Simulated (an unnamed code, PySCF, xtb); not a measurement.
Stretching the C2–H3 bond in CH4OSn (SMILES [CH3][Sn][OH]) (multiplicity 1 held, fragments rigid). Energies count from the point at 1.093 Å.
Geometry at that point (charge 0, multiplicity 1):
```xyz
7

Sn     0.02238    -0.06361     0.38858
C      0.41948     1.60722    -0.98166
H     -0.20202     2.46932    -0.72594
H      0.20080     1.28779    -2.00053
H      1.46423     1.92100    -0.91166
O     -0.53753    -1.25055    -1.13047
H     -0.79865    -2.13663    -0.85715
```

```csv
level,energy at R = 3.498 Å (eV),cost
GFN2-xTB,5.084,-
U-HF/LANL2DZ,3.814,-
R-HF/def2-TZVPP,7.570,-
U-PBE/def2-TZVPP,4.751,-
R-r2SCAN/def2-TZVPP,6.118,×2
U-r2SCAN/def2-TZVPP,4.679,-
U-B3LYP/LANL2DZ,4.874,-
U-wB97X-V/def2-TZVPP,4.903,-
R-MP2/def2-TZVPP,6.552,-
R-SCS-MP2/def2-TZVPP,6.283,-
R-CCSD(T)/def2-TZVPP,4.200,×10
"FIC-NEVPT4(SD) on CASSCF(2,2)/def2-TZVPP",4.814,-
"FIC-MRCISD on CASSCF(2,2)/def2-TZVPP",4.745,-
"FIC-MRCISD+Q on CASSCF(2,2)/def2-TZVPP",4.816,-
```

The rows run from 3.814 (U-HF/LANL2DZ) to 7.570 eV (R-HF/def2-TZVPP). In def2-TZVPP the value moves R-HF 7.570, R-MP2 6.552, R-CCSD(T) 4.200, a shift of -3.370 from R-HF to R-CCSD(T). Restricted coupled cluster breaks down on a bond stretched this far, where its curve can turn over: the R-CCSD(T) value of 4.200 eV, below the 4.745 to 4.816 eV of the multireference rows, is a failure of the method and not the bond's true energy. The 3 U-functionals in def2-TZVPP without D3 or D4 span 0.224, from U-r2SCAN to U-wB97X-V.

R- and RO- levels are restricted; in cc, def2 and unpolarised 6-31G sets they are followed outwards from rest. Unrestricted levels (U-) break spin symmetry where that is lower. Active spaces are followed from a long bond inwards. Levels need not reach the same state.

Correlated levels freeze the cores. Filled d and f shells under p-block atoms count as core. Rows in LANL2DZ carry no dispersion term and start afresh at each structure. LANL2DZ brings its own core potentials from Na on.

Doubts at one or more of the structures used: a spin-contaminated determinant (U-HF/LANL2DZ, U-PBE/def2-TZVPP, U-r2SCAN/def2-TZVPP, U-B3LYP/LANL2DZ, U-wB97X-V/def2-TZVPP); a restricted determinant that unrestricted orbitals would lower (R-HF/def2-TZVPP, R-r2SCAN/def2-TZVPP, R-MP2/def2-TZVPP, R-SCS-MP2/def2-TZVPP, R-CCSD(T)/def2-TZVPP); other coupled-cluster roots lie near (R-CCSD(T)/def2-TZVPP); T1 above 0.05 (R-CCSD(T)/def2-TZVPP).

Programs: unnamed code (Gaussian basis) for Hartree–Fock, density functionals and correlated methods; PySCF for LANL2DZ rows; xtb for the GFN methods. Values without a source in brackets are computed. In def2 rows elements past Kr take small-core potentials, without spin–orbit coupling. The GFN methods have no spin term and hold the electronic entropy of 300 K.

Costs are rough ratios of core time to R-PBE/def2-TZVPP (about 6 s over the structures, on one shared machine); a dash marks a level with no comparable run of its own.

The unnamed code is a program for electronic structure.
